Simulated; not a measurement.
Spin states of Al2 ([Al][Al]). Each multiplicity (1, 3, 5) was relaxed separately, from its own PBE0/def2-TZVP geometry; that of the singlet:

```xyz
2

Al     1.3818     0.0029     0.0166
Al    -1.3818    -0.0029    -0.0166
```

Charge 0. Energies are electronic, without zero-point terms. Only these multiplicities were tried. The multiplicity alone is fixed; the spatial state is the one that the search reached.

Results with frozen-core CCSD(T)/def2-TZVP (unrestricted):

| state | ΔE (kcal/mol) | <S²> of the reference | point group | bonding | Hessian |
|---|---|---|---|---|---|
| broken-symmetry M_S = 0 state | 4.1 | 1.20 | D∞h | same bonds | minimum |
| triplet | 0.0 | 2.04 | D∞h | same bonds | minimum |
| quintet | 35.5 | 6.00 | D∞h | same bonds | minimum |

- broken-symmetry M_S = 0 state: Bond lengths (Å): Al1–Al2 2.792.
- triplet: Bond lengths (Å): Al1–Al2 2.725.
- quintet: Bonds (Å): Al1–Al2 2.384.

broken-symmetry M_S = 0 state: With <S²> = 1.20 for the reference, this M_S = 0 solution mixes singlet and higher spin states and is not a pure singlet.
broken-symmetry M_S = 0 state: The T1 diagnostic is 0.067, a warning sign for a single-reference method.
